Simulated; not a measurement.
Isolated molecules relaxed with PBE0-D4/def2-TZVP; ΔE leaves out vibrations. CCSD(T)/CBS is the MP2 limit (def2-TZVPP, def2-QZVPP) plus CCSD(T) − MP2 in def2-TZVPP, frozen cores. This one scheme is used for every species. DFT in def2-TZVPP. B3LYP here is the variant with VWN-RPA as its local correlation; programs differ in this. Elements past krypton have def2 core potentials. For Sn outer-core shells are correlated without core-valence functions, which leaves a few kJ/mol of doubt a bond. Each species was taken in one conformer, which may not be the lowest.

Reaction (cleavage of the Sn–Si bond): `[CH3][SnH2][SiH3]` + `C=N` → `C=[N][SnH2][CH3]` + SiH₄

| level | ΔE (kcal/mol) | difference from CCSD(T)/CBS |
| --- | --- | --- |
| r2SCAN-D4 | 7.9 | 0.7 |
| B2PLYP | 6.3 | -0.9 |
| PBE0 | 10.0 | 2.8 |
| B3LYP | 7.2 | 0.0 |
| HF/def2-TZVPP | 5.8 | -1.4 |
| MP2/def2-TZVPP | 5.7 | -1.5 |
| SCS-MP2/def2-TZVPP | 5.0 | -2.2 |
| HF/def2-QZVPP | 5.5 | -1.7 |
| MP2/def2-QZVPP | 5.8 | -1.4 |
| MP2/CBS(def2) | 6.1 | -1.1 |
| CCSD(T)/CBS | 7.2 | 0 |

Largest T1 diagnostic among the species: 0.013.

CCSD(T)/CBS has its own doubt, a few kJ/mol and more with outer-core shells, so smaller differences from it don't rank the levels.

Wall times of runs on species here (5 to 11 atoms): PBE0-D4/def2-TZVPP single point (4 runs), 0.45 to 2.7 s each; CCSD(T)/def2-TZVPP single point (4 runs), 1 s to 2.7 min each. They ran on 2 to 4 threads of Arm Neoverse V2 (where recorded). Some hosts were shared with other jobs. The program was a development build.
